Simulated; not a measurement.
FGeH3O, SMILES `[OH][GeH2][F]`. The species carries charge 0 and has multiplicity 1.

Z-matrix (Å, degrees):
```
Ge
F 1 1.738
O 1 1.760 2 107.6
H 1 1.526 2 107.8 3 114.3
H 1 1.534 2 105.1 3 -119.6
H 3 0.960 1 113.6 2 -67.0
```

(1) List the harmonic frequencies (cm⁻¹, unscaled) at PBE0-D4/def2-TZVP. (Best estimate.)

(2) Is this a minimum?

(3) Give the ideal-gas thermochemistry at 298.15 K and 1 bar (rigid rotor, harmonic oscillator; point group C1, symmetry number 1).

(4) Rotational constants (cm⁻¹)?

Answers

(1) Computed: 204, 271, 562, 659, 699, 738, 809, 858, 936, 2175, 2223, 3897.

(2) Yes, all 12 modes are real.

(3) Zero-point energy 83.9 kJ/mol; H(298) − E = 98.4 kJ/mol; entropy 291.4 J/(mol·K), of which translation 167.5, rotation 100.3, vibration 23.5; G(298) − E = 11.5 kJ/mol.

(4) 0.5067, 0.2216, 0.1665.

Wall-clock times of runs on this molecule (6 atoms): PBE0-D4/def2-TZVP relaxation, 11 s; PBE0-D4/def2-TZVP vibrational analysis, 44 s. They ran on 2 threads of AMD EPYC 7R13. The hosts were shared with other jobs. The program was a development build.
